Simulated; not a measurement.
# Worked example: C5H12 + C2H10GaN → C4H10 + C3H12GaN

Species: C5H12 (isopentane) `CCC(C)C`, singlet; C2H10GaN `C[NH+](C)[GaH3-]`, singlet; C4H10 (isobutane) `CC(C)C`, singlet; C3H12GaN `C[N+](C)(C)[GaH3-]`, singlet. The partners trade CH3 for H: C–CH3 and N–H bonds give way to C–H and N–CH3.

Shapes, held fixed at every level: PBE0-D4/def2-TZVP. Flexible molecules stand in one conformer, not always the lowest. Programs: an electronic-structure code. Electronic energies: no zero-point or thermal term.

At MP2/def2-TZVPP; 1 Eh = 2625.50 kJ/mol:

| species | energy (Eh) |
| --- | --- |
| C5H12 | -197.300738 |
| C2H10GaN | -2060.129012 |
| C4H10 | -158.078878 |
| C3H12GaN | -2099.348508 |

**Question.** Work out ΔE of the reaction at this level.

**Answer.** 
1. Products less reactants: (-158.078878) + (-2099.348508) − [(-197.300738) + (-2060.129012)] = 0.002364 Eh = +6.2 kJ/mol.

Other levels give +10.9 (CCSD(T)/def2-SVP) to +18.2 kJ/mol (HF/def2-TZVPP). No measured value is set beside it here. Relativity is left out for Ga. Outer-core shells of Ga are correlated, in sets that cover them unevenly. MP2/def2-TZVPP lies outside the range of all other levels here, so it shouldn't be taken on trust.

Run times: 22 timed runs behind this (inputs of 14 to 17 atoms) took 1.5 s to 5.8 min of wall time each (median 12 s), on 2 to 8 threads of various AMD EPYC, Arm Neoverse and Intel Xeon processors (where recorded), plus one NVIDIA H100 GPU for 5 of the runs. Some hosts and some GPUs were shared with other jobs. The program was a development build.
